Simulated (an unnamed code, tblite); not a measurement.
Cost and result up the ladder for Cr(OAc)3 (C₆H₉CrO₆) (22 atoms). The state is a quartet with charge 0. Geometry: PBE-D4/def2-SVP.

Cartesian coordinates in Å:
```
Cr 0.022 -0.005 -0.010
O 1.631 1.002 0.673
C 0.889 2.041 0.803
C 1.430 3.324 1.355
O -0.344 1.923 0.463
H 2.489 3.447 1.065
H 1.383 3.282 2.463
H 0.820 4.179 1.013
O 0.671 -1.914 0.056
C 0.255 -1.982 1.269
C 0.364 -3.248 2.062
O -0.285 -0.925 1.760
H 1.277 -3.800 1.774
H -0.510 -3.890 1.830
H 0.357 -3.026 3.145
O 0.100 0.387 -1.987
C -1.094 -0.070 -2.095
C -1.814 -0.072 -3.409
O -1.653 -0.500 -1.022
H -1.099 -0.246 -4.234
H -2.275 0.925 -3.564
H -2.616 -0.832 -3.409
```

The unnamed code on 2 threads of AMD EPYC 7R13 on a shared host and a share (18 GiB) of an NVIDIA H100 80GB HBM3; xTB runs through tblite. Times are rough, summed over both states, and most runs start from the orbitals of an earlier one. PBE0-D4/def2-TZVP serves as the yardstick here, not as an exact answer. The other state is a triplet, and no other spin of it was run.

The xTB rows come from tblite. B3LYP takes the VWN-RPA correlation. Single mean-field runs in def2-TZVP are fitted with def2-universal-jkfit.

Run but left out: PBE-QIDH/def2-TZVP (charge +1 triplet: ⟨S²⟩ 2.16, where a pure state has 2.00).

Raw xTB energies of ions are shifted by several eV, and xTB has no spin-polarisation term.

```tsv
level	functions	vertical IE (eV)	difference from PBE0-D4/def2-TZVP (eV)	remarks
HF/def2-TZVP	471	11.70	2.07	spin-contaminated (⟨S²⟩ 2.18) (+1 triplet)
B3LYP-D4/def2-TZVP (with forces)	471	9.49	-0.14	–
PBE0-D4/def2-TZVP	471	9.63	0.00	–
PBE-D4/def2-TZVP (with forces)	471	8.51	-1.12	–
r2SCAN-D4/def2-TZVP	471	9.03	-0.60	spin-contaminated (⟨S²⟩ 2.13) (+1 triplet)
GFN1-xTB	75	14.77	5.14	–
GFN2-xTB	66	12.94	3.31	–
```

(1) Estimate how long each takes.

Results:

(1) HF/def2-TZVP 6.3 s; PBE-D4/def2-TZVP (with forces) 8.7 s; PBE0-D4/def2-TZVP 12 s; B3LYP-D4/def2-TZVP (with forces) 15 s; r2SCAN-D4/def2-TZVP 16 s. On shared hardware such times vary by a factor of up to 3.
